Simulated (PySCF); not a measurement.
Compound: 1-ethylpyrazole, C5H8N2.
Numbering: `[CH3:1][CH2:2][n:3]1[cH:4][cH:5][cH:6][n:7]1` (hydrogens: H8, H9, H10 on C1; H11, H12 on C2; H13 on C4; H14 on C5; H15 on C6)

The same species was optimised twice, with GFN2-xTB and with PBE0-D3(BJ)/def2-SVP (PySCF), and the same property calculations (PySCF, gas phase) were run on both structures.

| coordinate | GFN2-xTB | PBE0-D3(BJ)/def2-SVP | change |
| --- | --- | --- | --- |
| C1–C2 (Å) | 1.527 | 1.517 | -0.010 |
| C5–C6 (Å) | 1.401 | 1.411 | +0.010 |
| C2–N3 (Å) | 1.437 | 1.447 | +0.010 |
| C6–N7 (Å) | 1.319 | 1.326 | +0.007 |
| N3–C4 (Å) | 1.348 | 1.355 | +0.007 |
| C4–C5 (Å) | 1.375 | 1.382 | +0.007 |
| N3–N7 (Å) | 1.328 | 1.330 | +0.002 |
| C1–C2–N3 (°) | 111.3 | 112.4 | +1.1 |
| C4–N3–N7 (°) | 111.7 | 112.6 | +0.9 |
| C2–N3–N7 (°) | 120.5 | 119.6 | -0.9 |
| N3–N7–C6 (°) | 106.1 | 105.3 | -0.8 |
| C5–C6–N7 (°) | 110.9 | 111.5 | +0.6 |
| C4–C5–C6 (°) | 104.3 | 104.0 | -0.3 |
| N3–C4–C5 (°) | 106.9 | 106.6 | -0.3 |
| C2–N3–C4 (°) | 127.7 | 127.7 | 0.0 |
| C1–C2–N3–C4 (°) | 85 | 107 | +22 |

Rotational constants: A = 6830, B = 2044, C = 1785 MHz (GFN2-xTB) against A = 6814, B = 2045, C = 1755 MHz (PBE0-D3(BJ)/def2-SVP). Point groups within 0.08 Å: C1 and C1.

On the GFN2-xTB structure: isotropic polarisability (au) 70.6 [CAM-B3LYP/def2-SVPD]; HOMO (eV) -8.38 [CAM-B3LYP/def2-SVPD]; LUMO (eV) 1.29 [CAM-B3LYP/def2-SVPD]; dipole (D) 2.37 [CAM-B3LYP/def2-SVPD]; HOMO (eV) -7.05 [PBE0/pcSseg-1]; LUMO (eV) 0.58 [PBE0/pcSseg-1]; dipole (D) 2.35 [PBE0/pcSseg-1]; GIAO shielding of C1 (ppm) 166.1 [PBE0/pcSseg-1]; GIAO shielding of C2 (ppm) 137.1 [PBE0/pcSseg-1]; GIAO shielding of N3 (ppm) 25.7 [PBE0/pcSseg-1]; GIAO shielding of C4 (ppm) 56.2 [PBE0/pcSseg-1]; GIAO shielding of C5 (ppm) 75.1 [PBE0/pcSseg-1]; GIAO shielding of C6 (ppm) 44.5 [PBE0/pcSseg-1]; GIAO shielding of N7 (ppm) -79.6 [PBE0/pcSseg-1].

Question: What do these properties become on the PBE0-D3(BJ)/def2-SVP structure?

Answer: 
```csv
property,level,on GFN2-xTB,on PBE0-D3(BJ)/def2-SVP,change
isotropic polarisability (au),CAM-B3LYP/def2-SVPD,70.6,71.7,+1.1
HOMO (eV),CAM-B3LYP/def2-SVPD,-8.38,-8.36,+0.02
LUMO (eV),CAM-B3LYP/def2-SVPD,1.29,1.28,-0.01
dipole (D),CAM-B3LYP/def2-SVPD,2.37,2.34,-0.03
"energy, GFN2-xTB geometry as zero (kcal/mol)",CAM-B3LYP/def2-SVPD,0.0,-0.9,-0.9
HOMO (eV),PBE0/pcSseg-1,-7.05,-7.04,+0.01
LUMO (eV),PBE0/pcSseg-1,0.58,0.55,-0.03
dipole (D),PBE0/pcSseg-1,2.35,2.32,-0.03
"energy, GFN2-xTB geometry as zero (kcal/mol)",PBE0/pcSseg-1,0.0,-0.8,-0.8
GIAO shielding of C1 (ppm),PBE0/pcSseg-1,166.1,166.0,-0.1
GIAO shielding of C2 (ppm),PBE0/pcSseg-1,137.1,135.7,-1.4
GIAO shielding of N3 (ppm),PBE0/pcSseg-1,25.7,23.9,-1.8
GIAO shielding of C4 (ppm),PBE0/pcSseg-1,56.2,52.8,-3.4
GIAO shielding of C5 (ppm),PBE0/pcSseg-1,75.1,74.6,-0.5
GIAO shielding of C6 (ppm),PBE0/pcSseg-1,44.5,40.7,-3.8
GIAO shielding of N7 (ppm),PBE0/pcSseg-1,-79.6,-77.1,+2.5
```

The heavy atoms differ by 0.136 Å rms after alignment. Among bonds between heavy atoms C1–C2, C2–N3 and C5–C6 change most and about equally (-0.010 to +0.010 Å). Changes are differences of the printed values. Neither structure is proved a minimum here.

The values belong to the conformer `[CH3:1][CH2:2][n:3]1[cH:4][cH:5][cH:6][n:7]1`: C1–C2–N3–C4 107°.

Wall-clock times with 15 atoms in the input: PBE0/pcSseg-1 NMR shielding (2 runs), 15 to 18 s each; PBE0-D3(BJ)/def2-SVP geometry optimisation, 69 s; TDDFT CAM-B3LYP/def2-SVPD (2 runs), 47 s to 2.2 min each. They ran on one thread (processor not recorded). Each time covers all that its run computed.
